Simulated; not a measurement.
`OCCBF` and `COCCO` differ in one atom or group.

PBE0-D4/def2-TZVP geometries, multiplicity 1. Each molecule was computed in one conformer, which needn't be the lowest.

```csv
property,`OCCBF`
size of the dipole moment (PBE/def2-TZVPP) / D,1.52
HOMO energy (PBE0/def2-TZVPP) / eV,-7.91
HOMO–LUMO gap (ωB97M-V/def2-TZVPP) / eV,11.62
LUMO energy (ωB97M-V/def2-TZVPP) / eV,1.26
LUMO energy (PBE/def2-TZVPP) / eV,-1.73
size of the dipole moment (B3LYP/def2-TZVPP) / D,1.69
```

(1) What does the change do to each property? (Best estimate.)

Results:

(1) The program gave:
```csv
property,`COCCO`,shift
size of the dipole moment (PBE/def2-TZVPP) / D,2.12,0.60
HOMO energy (PBE0/def2-TZVPP) / eV,-7.74,0.17
HOMO–LUMO gap (ωB97M-V/def2-TZVPP) / eV,12.88,1.26
LUMO energy (ωB97M-V/def2-TZVPP) / eV,2.71,1.45
LUMO energy (PBE/def2-TZVPP) / eV,0.37,2.10
size of the dipole moment (B3LYP/def2-TZVPP) / D,2.28,0.59
```

With PBE0 the HOMO rises by 0.17 eV and the LUMO rises by 1.92 eV, so the gap widens by about 1.75 eV. PBE moves the HOMO by 0.14 eV and ωB97M-V by 0.18 eV. Dipoles are sizes alone; their direction can turn.

B3LYP here is the variant with VWN-RPA as its local correlation; programs differ in this.

Positive LUMOs are unbound, so they and the gaps depend on the basis.

Wall times of runs on species here (11 to 13 atoms): PBE0-D4/def2-TZVPP single point (2 runs), 1.9 to 4.1 s each on 2 to 4 threads; PBE0-D4/def2-TZVP relaxation (2 runs), 16 to 25 s each on 2 to 4 threads, plus one NVIDIA H100 GPU for one of the runs. They ran on AMD EPYC 7R13 or Intel Xeon Platinum 8259CL. The hosts and some GPUs were shared with other jobs. The program was a development build.
